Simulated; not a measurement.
Values are calculated unless marked as measured or tabulated.
Fr, 87 electrons, occupied as [Hg] 6p5.5 7s1 7p0.5 (fractional occupations, a model configuration). Code: a radial shooting solver on a logarithmic mesh with Libxc functionals. Model: Dirac Kohn-Sham, LDA (Slater exchange, VWN5 correlation), spin-unpolarised, spherical densities, finite nucleus; open shells fill j = l - 1/2 first; Fermi nuclear charge, rms radius 5.6951 fm.

Normalised radial functions P(r) = r R(r) (large component), r in bohr:

```
   r/bohr * 5d3/2, o 6s1/2, + 6p1/2 (the largest magnitude, 1.13, reaches the edge; | marks zero, & curves that meet)
0.0006835                             &o
0.0008086                             &o
0.0009642                             &o
 0.001141                             &o
 0.001349                             &o
 0.001596                             & o
 0.001888                             & o
 0.002233                             & o
 0.002663                             & o
  0.00315                             *+o
 0.003727                             *+o
 0.004409                             *+ o
 0.005215                             *+ o
 0.006169                             *+ o
 0.007356                             *+ o
 0.008702                             * &
  0.01029                             * &
  0.01218                             *o+
   0.0144                             |& +
  0.01704                             o* +
  0.02032                            o|* +
  0.02404                           o | *+
  0.02843                          o  | *+
  0.03363                         o   |  &
  0.03979                         o   |  +*
  0.04744                         o   | +   *
  0.05612                           o +      *
  0.06639                            &|        *
  0.07853                          +  | o       *
   0.0929                         +   |   o     *
   0.1099                        +    |    o   *
    0.131                         +   |    o*
    0.155                           + | *o
   0.1834                          * o| +
   0.2169                    *   o    |    +
   0.2566                *    o       |      +
   0.3035              *       o      |     +
    0.362                  *       o  |  +
   0.4282                         * + |  o
   0.5065                      +      |    *   o
   0.5992                   +         |           o  *
   0.7088                    +        |        o             *
   0.8452                         +   | o                        *
   0.9998                      o      |  +                      *
    1.183              o              |          +          *
    1.399         o                   |               +*
    1.655        o                    |          *       +
    1.958          o                  |     *            +
    2.334               o             |  *            +
    2.762                    o        |*          +
    3.267                        o    *       +
    3.864                           o *   +
    4.571                            o* +
    5.407                             &+
    6.448                             &
    7.628                             &
    9.023                             &
    10.67                             &
    12.63                             &
    14.94                             &
    17.81                             &
    21.07                             &
    24.92                             &
```

5d3/2: eigenvalue -62.825 eV, 2 radial nodes at r = 0.166, 0.463 bohr, <r> = 1.02 bohr, 90 % of the charge inside 1.50 bohr. 6s1/2: eigenvalue -30.722 eV, 5 radial nodes at r = 0.0170, 0.0691, 0.178, 0.395, 0.882 bohr, <r> = 1.75 bohr, 90 % of the charge inside 2.51 bohr. 6p1/2: eigenvalue -17.858 eV, 4 radial nodes at r = 0.0574, 0.169, 0.399, 0.936 bohr, <r> = 2.03 bohr, 90 % of the charge inside 2.95 bohr.

Run time: the calculation behind this took 0.16 s of wall time on one thread (processor not recorded).
